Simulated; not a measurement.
**Molecular dynamics of CH5FOSi**

input.yaml

```yaml
crystal:
  periodic: [false, false, false]
  atoms:
    - { symbol: Si, position_ang: [0.00166, -0.016315, -0.001763] }
    - { symbol: O, position_ang: [0.00945, -0.143218, 1.640202] }
    - { symbol: C, position_ang: [-1.100829, -0.365629, 2.484848] }
    - { symbol: H, position_ang: [-1.783166, -1.136225, 2.079415] }
    - { symbol: H, position_ang: [-0.735511, -0.712066, 3.463947] }
    - { symbol: H, position_ang: [-1.678714, 0.562328, 2.639477] }
    - { symbol: H, position_ang: [1.414726, 0.012043, -0.433625] }
    - { symbol: F, position_ang: [-0.70436, 1.37373, -0.467183] }
    - { symbol: H, position_ang: [-0.797956, -1.112646, -0.611619] }
basis:
  gaussian: { orbitals: def2-SVP }
hamiltonian:
  xc: b3lyp
md:
  timestep: 1.0
  n_steps: 300
  ensemble: nvt_nose_hoover
  temperature: 200.0
  initial_velocities: maxwell_boltzmann
  seed: 756543
```

Run as:

```bash
$ dft run input.yaml --threads 1 --pin off --max-ram 2048MiB --backend cpu --events-out ev --progress --plain --runs-dir out
```

It starts from a relaxed structure.

Output, in part (step lines, the closing report, with atoms numbered from 0):

```
md step     0: t =     0.00 fs  T =   200.0 K  F+E_penalty+E_count = -13755.88367233 eV  E_kin = 0.180964 eV  conserved = -13755.70270833 eV  (23 SCF iters)
md step     1: t =     1.00 fs  T =   185.2 K  F+E_penalty+E_count = -13755.86951244 eV  E_kin = 0.167537 eV  conserved = -13755.70197580 eV  (24 SCF iters)
md step     2: t =     2.00 fs  T =   151.2 K  F+E_penalty+E_count = -13755.83744679 eV  E_kin = 0.136793 eV  conserved = -13755.70065658 eV  (24 SCF iters)
md step     3: t =     3.00 fs  T =   118.5 K  F+E_penalty+E_count = -13755.80710793 eV  E_kin = 0.107209 eV  conserved = -13755.69991028 eV  (24 SCF iters)
md step     4: t =     4.00 fs  T =    99.4 K  F+E_penalty+E_count = -13755.79001895 eV  E_kin = 0.089936 eV  conserved = -13755.70010890 eV  (25 SCF iters)
md step     5: t =     5.00 fs  T =    91.8 K  F+E_penalty+E_count = -13755.78370135 eV  E_kin = 0.083088 eV  conserved = -13755.70065967 eV  (25 SCF iters)
md step     6: t =     6.00 fs  T =    87.4 K  F+E_penalty+E_count = -13755.77994406 eV  E_kin = 0.079066 eV  conserved = -13755.70095329 eV  (25 SCF iters)
md step     7: t =     7.00 fs  T =    81.0 K  F+E_penalty+E_count = -13755.77407696 eV  E_kin = 0.073257 eV  conserved = -13755.70093107 eV  (24 SCF iters)
[... lines left out ...]
md step   297: t =   297.00 fs  T =   134.9 K  F+E_penalty+E_count = -13755.64414388 eV  E_kin = 0.122067 eV  conserved = -13755.70004900 eV  (25 SCF iters)
md step   298: t =   298.00 fs  T =   133.9 K  F+E_penalty+E_count = -13755.64213558 eV  E_kin = 0.121179 eV  conserved = -13755.69931563 eV  (25 SCF iters)
md step   299: t =   299.00 fs  T =   128.1 K  F+E_penalty+E_count = -13755.63573158 eV  E_kin = 0.115913 eV  conserved = -13755.69856274 eV  (24 SCF iters)
md step   300: t =   300.00 fs  T =   131.1 K  F+E_penalty+E_count = -13755.63769324 eV  E_kin = 0.118580 eV  conserved = -13755.69824622 eV  (24 SCF iters)
Total energy: -13755.63791936 eV, -505.5103696303 hartree
Atom 0 at    -0.019453    -0.024357     0.026816 Å, force    -2.106387     0.742836     0.626986 eV/Å
Atom 1 at     0.005467    -0.012200     1.686992 Å, force    -0.072373    -0.239543    -0.010259 eV/Å
Atom 2 at    -1.092435    -0.486632     2.489316 Å, force     1.246347    -0.025139    -0.250569 eV/Å
Atom 3 at    -1.710484    -1.171825     1.917822 Å, force    -0.558263    -0.261145    -0.345479 eV/Å
Atom 4 at    -0.716200    -1.074359     3.354757 Å, force     0.060624     0.456472    -0.158998 eV/Å
Atom 5 at    -1.665347     0.376921     2.809276 Å, force    -0.446705     0.250726     0.391688 eV/Å
Atom 6 at     1.235415    -0.343262    -0.537235 Å, force     1.499333     0.281206    -0.437836 eV/Å
Atom 7 at    -0.664703     1.402462    -0.554682 Å, force     0.770778    -1.149427     0.403736 eV/Å
Atom 8 at    -0.919985    -1.129201    -0.350031 Å, force    -0.393355    -0.055986    -0.219269 eV/Å
Dipole moment:    -0.078202    -0.320581     0.173458 e Å
```

The steps, from the saved trajectory:

| time (fs) | T (K) | potential energy less start (eV) | conserved less start (meV/atom) |
| --- | --- | --- | --- |
| 0 | 200 | 0.000 | 0.00 |
| 10 | 62 | 0.127 | 0.25 |
| 20 | 122 | 0.074 | 0.22 |
| 30 | 91 | 0.104 | 0.21 |
| 40 | 83 | 0.116 | 0.36 |
| 50 | 111 | 0.093 | 0.21 |
| 60 | 66 | 0.141 | 0.28 |
| 70 | 140 | 0.080 | 0.26 |
| 80 | 139 | 0.087 | 0.10 |
| 90 | 101 | 0.133 | 0.33 |
| 100 | 140 | 0.108 | 0.20 |
| 110 | 150 | 0.107 | 0.13 |
| 120 | 135 | 0.134 | 0.37 |
| 130 | 103 | 0.170 | 0.25 |
| 140 | 141 | 0.148 | 0.39 |
| 150 | 138 | 0.158 | 0.45 |
| 160 | 152 | 0.152 | 0.28 |
| 170 | 194 | 0.122 | 0.40 |
| 180 | 167 | 0.151 | 0.25 |
| 190 | 255 | 0.077 | 0.24 |
| 200 | 85 | 0.239 | 0.55 |
| 210 | 211 | 0.127 | 0.29 |
| 220 | 154 | 0.185 | 0.44 |
| 230 | 180 | 0.166 | 0.38 |
| 240 | 206 | 0.147 | 0.25 |
| 250 | 144 | 0.210 | 0.55 |
| 260 | 251 | 0.116 | 0.25 |
| 270 | 217 | 0.152 | 0.27 |
| 280 | 137 | 0.231 | 0.46 |
| 290 | 265 | 0.118 | 0.13 |
| 300 | 131 | 0.246 | 0.50 |

All steps were run. The conserved energy stayed within 0.67 meV per atom of its start (net change 0.5 meV per atom), so the integration is sound. The mean temperature of the second half is 11 % below the set value. A run of 0.3 ps of so small a system gives no equilibrium averages.

The same pairs are bonded in the first frame and the last. Pairs count as bonded within 1.25 times the sum of covalent radii (0.12 Å more for H–H).

Last frame:

```xyz
9
Properties=species:S:1:pos:R:3
Si -0.019 -0.024 0.027
O 0.005 -0.012 1.687
C -1.092 -0.487 2.489
H -1.710 -1.172 1.918
H -0.716 -1.074 3.355
H -1.665 0.377 2.809
H 1.235 -0.343 -0.537
F -0.665 1.403 -0.555
H -0.920 -1.129 -0.350
```

The run took 14 min on 1 thread of Arm Neoverse V1 (shared host), peak memory 0.15 GiB.
